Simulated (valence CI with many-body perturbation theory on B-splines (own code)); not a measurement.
Hs XLV: magnetic and hyperfine properties of the levels

Calculated by relativistic CI+MBPT: four valence electrons over a frozen Dirac-Fock core [Kr] 4d10 4f14, a basis of 11 s, 11 p, 10 d, 8 f, 5 g, 2 h functions for each j, with the one-electron correlation potential Σ1 (screened to all orders), the two-electron term Σ2, the three-electron term Σ3, Breit, model QED; selected single and double excitations, second order for the rest, scaled by the run's own slope (own B-spline code, finite nucleus).

The last digits are not significant, and no measured levels were compared; by estimate large intervals hold to a few tenths of a per cent, small ones and those within an open d or f shell to about a per cent. The list stops below the first excitations out of the core. The start configuration was taken from a lighter ion of the sequence.

A/g_I is the dipole constant over the nuclear g factor μ/I (μ in nuclear magnetons, uniformly magnetised nucleus), B/Q the quadrupole constant per barn. Both hold the static response of the core; the bare values leave it out. Large factors of s and p1/2 electrons are usually good to 5 to 10 %; those of open d and f shells near neutrality can be off by tens of per cent, and small factors of p3/2, d and f electrons come from cancelling terms and can be off by a factor of two or in sign, in half-filled shells by more. B is blank for J = 1/2, where it vanishes, and for nearly pure S terms. Energies count from the lowest level. Levels with J = 0 are left out.

Levels are named by their leading jj configuration (3d3/2^4 stands for four electrons in 3d with j = 3/2), which in mixed levels can hold well under half, so a name can repeat and another be missing.

```tsv
Level	E (cm⁻¹)	g	A/g_I (MHz)	A/g_I bare	B/Q (MHz/b)	B/Q bare
(5s^2 5p1/2 5p3/2) J=1	1668000	1.497	-371000	-361000	84500	80900
(5s^2 5p1/2 5p3/2) J=2	1694900	1.167	505000	485000	158000	151000
(5s 5p1/2^2 5p3/2) J=2	2497500	1.520	1180000	1140000	161000	154000
(5s 5p1/2^2 5p3/2) J=1	2587800	1.126	-1030000	-1000000	98000	93900
```

Timing: the run behind this took 80 s of wall time on one thread of Intel Xeon Platinum 8488C (Sapphire Rapids). The host was shared with other jobs, which can slow a run.
